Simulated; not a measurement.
```yaml
crystal:
  periodic: [false, false, false]
  atoms:
    - {symbol: Cr, position_ang: [-0.010597, -0.005138, -0.103024]}
    - {symbol: N, position_ang: [-0.153175, 0.032068, 2.160352]}
    - {symbol: C, position_ang: [0.692102, 1.307851, 2.645479]}
    - {symbol: C, position_ang: [-1.373448, 0.156221, 2.763056]}
    - {symbol: C, position_ang: [0.606575, -1.119233, 2.764953]}
    - {symbol: H, position_ang: [0.789005, 1.320178, 3.746780]}
    - {symbol: H, position_ang: [0.226958, 2.157287, 2.358473]}
    - {symbol: H, position_ang: [1.829644, 1.175469, 2.133162]}
    - {symbol: H, position_ang: [-1.984835, 1.013598, 2.455190]}
    - {symbol: H, position_ang: [-2.077383, -0.700173, 2.360723]}
    - {symbol: H, position_ang: [-1.359172, 0.126420, 3.825452]}
    - {symbol: H, position_ang: [0.174398, -1.971330, 2.350284]}
    - {symbol: H, position_ang: [1.839361, -1.044581, 2.321835]}
    - {symbol: H, position_ang: [0.869542, -1.103461, 3.701092]}
    - {symbol: N, position_ang: [-0.053818, -0.024174, -2.185925]}
    - {symbol: C, position_ang: [0.698962, 1.195846, -2.678815]}
    - {symbol: C, position_ang: [0.633299, -1.175721, -2.743230]}
    - {symbol: C, position_ang: [-1.332274, -0.150169, -2.637389]}
    - {symbol: H, position_ang: [0.744668, 1.359709, -3.731095]}
    - {symbol: H, position_ang: [1.751335, 1.130580, -2.267854]}
    - {symbol: H, position_ang: [0.155508, 2.061502, -2.177305]}
    - {symbol: H, position_ang: [1.729791, -1.314275, -2.455631]}
    - {symbol: H, position_ang: [0.155820, -2.086995, -2.318538]}
    - {symbol: H, position_ang: [0.555239, -1.220558, -3.891446]}
    - {symbol: H, position_ang: [-1.932743, -1.001671, -2.384675]}
    - {symbol: H, position_ang: [-1.917168, 0.875109, -2.322660]}
    - {symbol: H, position_ang: [-1.458693, 0.001523, -3.792072]}
    - {symbol: Cl, position_ang: [2.355205, -0.315574, 0.033287]}
    - {symbol: Cl, position_ang: [-1.227351, 1.854248, -0.038624]}
    - {symbol: Cl, position_ang: [-1.041931, -2.166334, -0.077635]}
basis:
  gaussian: {orbitals: cc-pVDZ}
magnetization: {spin_polarized: true, initial_magnetization: 3}
hamiltonian: {xc: {name: B2GP-PLYP}}
output: {forces: true}
```

```sh
$ dft run in.yaml --threads 2 --pin off --events-out ev --progress --plain --max-ram 20480MiB --backend cuda --devices 0, --max-vram 18GiB
```

Output, abridged:

```
Functional definition: B2GP-PLYP
  name "B2GP-PLYP"
  cite "Karton, Tarnopolsky, Lamère, Schatz & Martin, J. Phys. Chem. A 112, 12868 (2008) doi:10.1021/jp801805p"
  cite "Becke, Phys. Rev. A 38, 3098 (1988) doi:10.1103/PhysRevA.38.3098"
  cite "Lee, Yang & Parr, Phys. Rev. B 37, 785 (1988) doi:10.1103/PhysRevB.37.785"
  parameter a = 0.65
  parameter c = 0.36
  exchange = (1 - a)*b88_x + a*exact_x
  correlation = (1 - c)*lyp_c + c*(mp2_os + mp2_ss)
2904 factors; integrals over basis functions are off by at most 1.4e-3 eV
mean field evaluation 1: about -75421.3765 eV, gradient 3.4e1 eV
mean field evaluation 2: about -75421.6424 eV, gradient 3.4e1 eV
mean field evaluation 4: about -75427.8032 eV, gradient 1.0e1 eV
mean field evaluation 8: about -75428.2851 eV, gradient 4.7e-1 eV
mean field evaluation 16: about -75428.2916 eV, gradient 1.5e-2 eV
mean field evaluation 32: about -75428.2162 eV, gradient 2.8e-1 eV
mean field -75428.29179124 eV, -2771.9385961956 hartree, gradient 6.3e-6 eV, S^2 3.793966; 6 other end points of the search recorded, 0 dependent functions left out
28 core orbitals not correlated: weight in the atoms' cores, before any rotation towards them, 1.000 or more for the frozen orbitals, at most 0.000 for the correlated occupied ones
reference -75428.29198473 eV, -2771.9386033061 hartree; 45, 42 occupied and 226, 229 virtual orbitals, 2904 factors
second order -64.04928255 eV of doubles, -0.00000000 eV of singles
the calculation of the forces begins
Total energy: -75451.34972644 eV, -2772.7859596851 hartree
Atom 0 at    -0.010597    -0.005138    -0.103024 Å, force     0.392258    -1.508292     1.445973 eV/Å
Atom 1 at    -0.153175     0.032068     2.160352 Å, force     6.094655     2.037632     0.325470 eV/Å
Atom 2 at     0.692102     1.307851     2.645479 Å, force     4.058969    -4.699606    -0.943855 eV/Å
Atom 3 at    -1.373448     0.156221     2.763056 Å, force    -6.064085    -1.812271    -1.094774 eV/Å
Atom 4 at     0.606575    -1.119233     2.764953 Å, force     3.600826     1.703681    -7.857580 eV/Å
Atom 5 at     0.789005     1.320178     3.746780 Å, force    -0.075853    -0.410038    -0.171263 eV/Å
Atom 6 at     0.226958     2.157287     2.358473 Å, force    -1.704031     3.085576    -1.424403 eV/Å
Atom 7 at     1.829644     1.175469     2.133162 Å, force    -3.316668     0.599699     1.463447 eV/Å
Atom 8 at    -1.984835     1.013598     2.455190 Å, force     0.598525     0.454100    -0.098292 eV/Å
Atom 9 at    -2.077383    -0.700173     2.360723 Å, force     1.280066     1.067808     1.053143 eV/Å
Atom 10 at    -1.359172     0.126420     3.825452 Å, force     0.181055    -0.149638     1.433710 eV/Å
Atom 11 at     0.174398    -1.971330     2.350284 Å, force    -0.692055    -2.085524    -0.240068 eV/Å
Atom 12 at     1.839361    -1.044581     2.321835 Å, force    -3.926033    -0.397472     0.753254 eV/Å
Atom 13 at     0.869542    -1.103461     3.701092 Å, force     0.164870     0.425505     6.397684 eV/Å
Atom 14 at    -0.053818    -0.024174    -2.185925 Å, force     4.701559    -0.046115    -0.090680 eV/Å
Atom 15 at     0.698962     1.195846    -2.678815 Å, force    -0.358792     1.107530     3.268761 eV/Å
Atom 16 at     0.633299    -1.175721    -2.743230 Å, force     2.001810    -2.936552    -0.782512 eV/Å
Atom 17 at    -1.332274    -0.150169    -2.637389 Å, force    -6.254455     5.546639    -3.352880 eV/Å
Atom 18 at     0.744668     1.359709    -3.731095 Å, force    -0.360726    -0.433233    -1.326943 eV/Å
Atom 19 at     1.751335     1.130580    -2.267854 Å, force    -1.126618     0.029580    -0.363216 eV/Å
Atom 20 at     0.155508     2.061502    -2.177305 Å, force     0.880017    -0.695537    -0.819534 eV/Å
Atom 21 at     1.729791    -1.314275    -2.455631 Å, force    -1.304373     0.824227    -0.241336 eV/Å
Atom 22 at     0.155820    -2.086995    -2.318538 Å, force     0.106044     0.397111    -0.485963 eV/Å
Atom 23 at     0.555239    -1.220558    -3.891446 Å, force    -0.015317     0.326778     1.473880 eV/Å
Atom 24 at    -1.932743    -1.001671    -2.384675 Å, force     0.140865    -0.723135     0.714432 eV/Å
Atom 25 at    -1.917168     0.875109    -2.322660 Å, force     0.958637    -2.697529    -0.328667 eV/Å
Atom 26 at    -1.458693     0.001523    -3.792072 Å, force     0.757111    -0.670644     1.461511 eV/Å
Atom 27 at     2.355205    -0.315574     0.033287 Å, force    -0.975703     0.119384    -0.410264 eV/Å
Atom 28 at    -1.227351     1.854248    -0.038624 Å, force    -0.284159     0.379263     0.036991 eV/Å
Atom 29 at    -1.041931    -2.166334    -0.077635 Å, force     0.541599     1.161071     0.203973 eV/Å
Dipole moment:    -0.038887     0.397444    -0.105202 e Å
```

It took 20 s on 2 threads of AMD EPYC 7R13 on a shared host and a share (18 GiB) of an NVIDIA H100 80GB HBM3, peak host memory 3.2 GiB.

Correlated methods freeze 28 core orbitals; core or outer-core shells of Cr are correlated, in sets that lack core-valence functions.
